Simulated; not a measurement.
Cf XXVII, configuration [Xe] 4f14 5d4. Method: scalar-relativistic Kohn-Sham, r2SCAN, spin-polarised, spherical densities, finite nucleus; open shells are filled with parallel spins first (spin-orbit coupling, left out, can overturn this in heavy ions); meta-GGA in the generalised Kohn-Sham scheme; Fermi nuclear charge, rms radius 5.84 fm (estimated from 0.836 A^(1/3) + 0.57 fm); computed with a radial shooting solver on a logarithmic mesh with Libxc functionals.

Unscreened Slater integrals over Kohn-Sham orbitals (hartree). They are taken over the spin-up orbitals.

integral     value
F0(5d,5d)   1.3196
F2(5d,5d)  0.70273
F4(5d,5d)  0.48696
F0(5d,5p)   1.3722
F2(5d,5p)  0.72881
G1(5d,5p)  0.91760
G3(5d,5p)  0.58625
F0(5d,5s)   1.4249
G2(5d,5s)  0.66381
F0(5d,4f)   1.6439
F2(5d,4f)  0.49578
F4(5d,4f)  0.25133
G1(5d,4f)  0.14175
G3(5d,4f)  0.15284
G5(5d,4f)  0.12955
F0(5p,5p)   1.4348
F2(5p,5p)  0.77563
F0(5p,5s)   1.4986
G1(5p,5s)  0.99160
F0(5p,4f)   1.7539
F2(5p,4f)  0.57125
G2(5p,4f)  0.17197
G4(5p,4f)  0.16154
F0(5s,5s)   1.5771
F0(5s,4f)   1.8921
G3(5s,4f)  0.21838
F0(4f,4f)   2.9190
F2(4f,4f)   1.5243
F4(4f,4f)  0.98908
F6(4f,4f)  0.72179

Derived for the open shells (J is the average intra-shell exchange parameter used in DFT+U). 5d: Racah B = F2/49 - 5 F4/441 = 0.008820 hartree, C = 35 F4/441 = 0.03865 hartree, C/B = 4.38, F4/F2 = 0.693, J = (F2 + F4)/14 = 0.08498 hartree.

The run behind this took 0.25 s of wall time on one thread (processor not recorded).
